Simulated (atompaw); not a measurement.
Ag: PAW (atompaw) pseudisation with PBE, scalar-relativistic reference atom.

Input for atompaw 4.2.0.5:

```
Ag 47
GGA-PBE scalarrelativistic loggrid 1500 logderivrange -11 5 401
5 5 4 0 0 0
5 0 0
5 1 0
4 2 9
0 0 0
c
c
c
v
v
c
c
v
v
c
v
2
1.75 1.55 1.45 1.50
n
n
y
-1.45
n
custom rrkj vanderbiltortho sinc
bessel
1.05
1.75
1.60
1.75
1.75
1.75
PWSCFOUT
UPFDX 0.0125d0 UPFXMIN -7.d0 UPFZMESH 47.d0
END
```

Command:

```bash
atompaw < Ag.input > Ag.log
```

Resulting log (summary file):

```
Completed calculations for Ag (AE)

 Exchange-correlation type: GGA, Perdew-Burke-Ernzerhof

 Radial integration grid is logarithmic
 r0 =   1.8425370E-04 h =   8.6599239E-03   n =      1500 rmax =   8.0000000E+01

 Scalar relativistic calculation

 AEatom converged in  24 iterations
   nz     =  47.00
   delta  =       4.187743260214E-17

 All Electron Orbital energies:
  n  l      occupancy      energy
  1  0      2.0000000E+00 -1.8634286E+03
  2  0      2.0000000E+00 -2.7579041E+02
  3  0      2.0000000E+00 -5.1925650E+01
  4  0      2.0000000E+00 -8.6434339E+00
  5  0      0.0000000E+00 -1.5281850E+00
  2  1      6.0000000E+00 -2.4754369E+02
  3  1      6.0000000E+00 -4.2648325E+01
  4  1      6.0000000E+00 -5.9516962E+00
  5  1      0.0000000E+00 -1.0543812E+00
  3  2      1.0000000E+01 -2.8021226E+01
  4  2      9.0000000E+00 -2.1234764E+00

 Total energy
   Total                    :   -10629.87426455229252

 ---
 Completed calculations for Ag (SC)

 Exchange-correlation type: GGA, Perdew-Burke-Ernzerhof

 Radial integration grid is logarithmic
 r0 =   1.8425370E-04 h =   8.6599239E-03   n =      1500 rmax =   8.0000000E+01

 Scalar relativistic calculation

 SCatom converged in   1 iterations
   nz     =  47.00
   delta  =       4.558060847814E-19

 Valence Electron Orbital energies:
  n  l      occupancy      energy
   4  0      2.0000000E+00 -8.6434339E+00
   5  0      0.0000000E+00 -1.5281850E+00
   4  1      6.0000000E+00 -5.9516962E+00
   5  1      0.0000000E+00 -1.0543812E+00
   4  2      9.0000000E+00 -2.1234764E+00

 Total energy
   Total                    :   -10629.87426455332752
   Valence                  :     -555.00106561263601

 PAW parameters:
       lmax =            2
         rc =    1.7557525566507175
        irc =         1059
   rc_shape =    1.5552636970068303
    rc_vloc =    1.4511512714494641
    rc_core =    1.5023059686913971
   Vloc: truncated form - Vps(r)=A.sin(qr)/r for r<rc
   Projector type: RRKJ pseudization + Vanderbilt ortho.
   Sinc^2 compensation charge shape zeroed at   1.5553E+00

 Number of basis functions     6
 No.   n  nodes  l      Energy         Cp coeff         Occ
  1    4    3    0   -0.8643434E+01  0.2791165E+00  0.2000000E+01
  2    5    4    0   -0.1528185E+01 -0.1461058E+01  0.0000000E+00
  3    4    2    1   -0.5951696E+01 -0.4800056E+00  0.6000000E+01
  4    5    3    1   -0.1054381E+01 -0.9670177E+00  0.0000000E+00
  5    4    1    2   -0.2123476E+01 -0.2343304E+03  0.9000000E+01
  6  999    2    2   -0.1450000E+01 -0.1986938E+02  0.0000000E+00

 Eigenvalues of overlap operator (in the basis of projectors):
    1        5.88150433E-02
    2        1.37293178E-01
    3        2.48329525E-01
    4        1.00099922E+01
    5        1.90371268E+01
    6        1.89860989E+03

 Orbital leakage outside PAW augmentation regions
   orb  is_core?  %out_of_sphere
   1 0    T           0.00
   2 0    T           0.00
   3 0    T           0.00
   4 0    F           1.33
   5 0    F          84.05
   2 1    T           0.00
   3 1    T           0.00
   4 1    F           3.41
   5 1    F          92.60
   3 2    T           0.00
   4 2    F          18.77

 Summary of PAW energies
   Total valence energy     :   -555.00114029163956
   Smooth energy            :    133.64761778345016
   One center               :   -688.64875807508975
   Smooth kinetic           :     76.35544718808599
   Vloc energy              :     36.85942897615623
   Smooth exch-corr         :    -22.34199829468914
   One-center xc            :   -274.51412100564522
```

The run took about 1.5 s on one core of a shared server CPU.
